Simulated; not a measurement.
Species: Mg3+. Configuration: [He] 2p5 3p2 (not the ground configuration). Method: scalar-relativistic Kohn-Sham, MS2 meta-GGA, spin-polarised, spherical densities, finite nucleus; open shells are filled with parallel spins first; meta-GGA in the generalised Kohn-Sham scheme; Fermi nuclear charge, rms radius 3.057 fm; computed with a radial shooting solver on a logarithmic mesh with Libxc functionals.

Local quantities along the radius. ELF = 1/(1 + alpha^2) is the electron localisation function; alpha = (tau - tau_W)/tau_unif compares the Pauli kinetic energy density with that of the uniform gas (summed over spins); 4 pi r^2 rho is in e/bohr; -r V(r) is the screened charge that the Kohn-Sham potential of spin up presents (atomic units). tau is taken from the large components.

| r (bohr) | ELF | alpha | 4 pi r^2 rho | -r V(r) |
|---|---|---|---|---|
| 0.004705 | 1.000 | 0.009355 | 0.2622 | 11.89 |
| 0.005934 | 1.000 | 0.009663 | 0.4043 | 11.86 |
| 0.007483 | 1.000 | 0.01010 | 0.6184 | 11.82 |
| 0.009437 | 1.000 | 0.01071 | 0.9369 | 11.78 |
| 0.0119 | 1.000 | 0.01156 | 1.402 | 11.71 |
| 0.01501 | 1.000 | 0.01275 | 2.067 | 11.63 |
| 0.01908 | 1.000 | 0.01451 | 3.025 | 11.53 |
| 0.02406 | 1.000 | 0.01702 | 4.266 | 11.40 |
| 0.03035 | 1.000 | 0.02081 | 5.835 | 11.25 |
| 0.03827 | 0.999 | 0.02680 | 7.682 | 11.05 |
| 0.04826 | 0.999 | 0.03681 | 9.647 | 10.82 |
| 0.06135 | 0.997 | 0.05555 | 11.48 | 10.54 |
| 0.07737 | 0.992 | 0.09098 | 12.64 | 10.23 |
| 0.09758 | 0.973 | 0.1654 | 12.80 | 9.902 |
| 0.1231 | 0.901 | 0.3317 | 11.84 | 9.456 |
| 0.1552 | 0.668 | 0.7052 | 10.10 | 8.554 |
| 0.1957 | 0.361 | 1.330 | 8.409 | 8.271 |
| 0.2488 | 0.257 | 1.699 | 7.569 | 7.681 |
| 0.3138 | 0.351 | 1.361 | 7.791 | 7.117 |
| 0.3957 | 0.525 | 0.9506 | 8.289 | 6.650 |
| 0.499 | 0.628 | 0.7700 | 7.985 | 6.142 |
| 0.6293 | 0.614 | 0.7921 | 6.381 | 5.432 |
| 0.7936 | 0.427 | 1.159 | 4.054 | 5.058 |
| 1.009 | 0.126 | 2.635 | 2.117 | 4.548 |
| 1.272 | 0.105 | 2.923 | 1.362 | 4.220 |
| 1.605 | 0.422 | 1.170 | 1.316 | 4.117 |
| 2.024 | 0.652 | 0.7309 | 1.169 | 4.113 |
| 2.552 | 0.592 | 0.8309 | 0.6816 | 3.618 |
| 3.218 | 0.327 | 1.436 | 0.2336 | 3.513 |
| 4.091 | 0.060 | 3.943 | 0.04033 | 3.381 |
| 5.16 | 0.003 | 17.59 | 0.003394 | 3.204 |
| 6.507 | 0.000 | 146.7 | 0.0001117 | 3.072 |

On this mesh the ELF has minima near r = 0.25, 1.1 bohr, which separate the shells, and maxima near 0.56 (0.64), 2.0 (0.65).

Self-consistent cycle (total energy in hartree, residual of the potential): 1: -187.499831, 2e+00; 2: -187.804860, 1e+00; 3: -187.990345, 1e-01; 4: -187.991052, 3e-02; 5: -187.991158, 3e-03; 6: -187.991159, 4e-04; 7: -187.991159, 7e-05; 8: -187.991159, 6e-06; 9: -187.991159, 2e-06; 10: -187.991159, 2e-06; 11: -187.991159, 2e-06; 12: -187.991159, 1e-06.

Cost: the calculation behind this took 0.09 s on one thread (processor not recorded).
